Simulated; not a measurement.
Reaction (redistribution): `C[O][Ge]([OH])([O]C)[O]C` + `CNC[TeH]` → `C[NH][Ge]([O]C)([O]C)[O]C` + `OC[TeH]`

Isolated molecules relaxed with PBE0-D4/def2-TZVP; ΔE leaves out vibrations. CCSD(T)/CBS is the MP2 limit (def2-TZVPP, def2-QZVPP) plus CCSD(T) − MP2 in def2-TZVPP, frozen cores. Elements past krypton have def2 core potentials. For Ge, Te outer-core shells are correlated without core-valence functions, which leaves a few kJ/mol of doubt a bond. Scalar relativity is left out up to krypton. Each species was taken in one conformer, which may not be the lowest.

```json
{"species": "`C[O][Ge]([OH])([O]C)[O]C`", "MP2/def2-QZVPP energy (Eh)": "-2496.66627"}
{"species": "`CNC[TeH]`", "MP2/def2-QZVPP energy (Eh)": "-402.52715"}
{"species": "`C[NH][Ge]([O]C)([O]C)[O]C`", "MP2/def2-QZVPP energy (Eh)": "-2516.00422"}
{"species": "`OC[TeH]`", "MP2/def2-QZVPP energy (Eh)": "-383.16957"}
```

(1) Work out ΔE.

Largest T1 diagnostic among the species: 0.012.

## Answers

(1) ΔE = (-2516.00422) + (-383.16957) − (-2496.66627) − (-402.52715) = 0.01963 Eh = +51.5 kJ/mol. CCSD(T)/CBS gives +46.8 kJ/mol.

The D4 term adds −3.7 kJ/mol with B3LYP and −2.6 kJ/mol with PBE0; it sums over pairs of atoms, weighted by their polarisabilities, and B3LYP, whose exchange is more repulsive, gets the larger term.

B3LYP here is the variant with VWN-RPA as its local correlation; programs differ in this.

Wall times of runs on species here (7 to 22 atoms): PBE0-D4/def2-TZVPP single point (4 runs), 2.3 to 6 s each on 2 to 6 threads, plus one NVIDIA H100 GPU for 2 of the runs; PBE0-D4/def2-TZVP vibrational analysis (2 runs), 73 s to 2.3 min each on 2 to 4 threads. They ran on AMD EPYC 7R13 or Arm Neoverse V1 (where recorded). Some hosts and some GPUs were shared, so the times are rough. The program was a development build.
